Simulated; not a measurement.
One change: `CCN(C)BCl` becomes `CC[N](C)[GaH][Cl]`.

PBE0-D4/def2-TZVP geometries, multiplicity 1. Each molecule was computed in one conformer, which needn't be the lowest.

Scalar relativity is left out up to krypton.

```tsv
property	`CCN(C)BCl`
HOMO energy (PBE/def2-TZVPP) / eV	-6.13
LUMO energy (B3LYP/def2-TZVPP) / eV	0.00
HOMO–LUMO gap (PBE0/def2-TZVPP) / eV	7.60
LUMO energy (PBE/def2-TZVPP) / eV	-0.72
HOMO energy (ωB97M-V/def2-TZVPP) / eV	-9.64
LUMO energy (ωB97M-V/def2-TZVPP) / eV	2.05
```

(1) What does the change do to each property? (An estimate is asked.)

Results:

(1) Computed: 
```csv
property,`CC[N](C)[GaH][Cl]`,shift
HOMO energy (PBE/def2-TZVPP) / eV,-5.40,0.73
LUMO energy (B3LYP/def2-TZVPP) / eV,-1.02,-1.02
HOMO–LUMO gap (PBE0/def2-TZVPP) / eV,5.84,-1.76
LUMO energy (PBE/def2-TZVPP) / eV,-1.52,-0.80
HOMO energy (ωB97M-V/def2-TZVPP) / eV,-8.87,0.77
LUMO energy (ωB97M-V/def2-TZVPP) / eV,0.89,-1.16
```

With PBE0 the HOMO rises by 0.79 eV and the LUMO falls by 0.99 eV, so the gap narrows by about 1.78 eV. PBE moves the HOMO by 0.73 eV and ωB97M-V by 0.77 eV.

B3LYP here is the variant with VWN-RPA as its local correlation; programs differ in this.

Positive LUMOs are unbound, so they and the gaps depend on the basis.

Wall-clock times of runs on species here (15 atoms): PBE0-D4/def2-TZVPP single point (2 runs), 11 to 20 s each; wB97M-V/def2-TZVPP single point (2 runs), 15 to 24 s each; PBE0-D4/def2-TZVP relaxation (2 runs), 35 to 52 s each. They ran on one NVIDIA H100 GPU, with 2 threads of AMD EPYC 7R13. The hosts and some GPUs were shared, so the times are rough. The program was a development build.
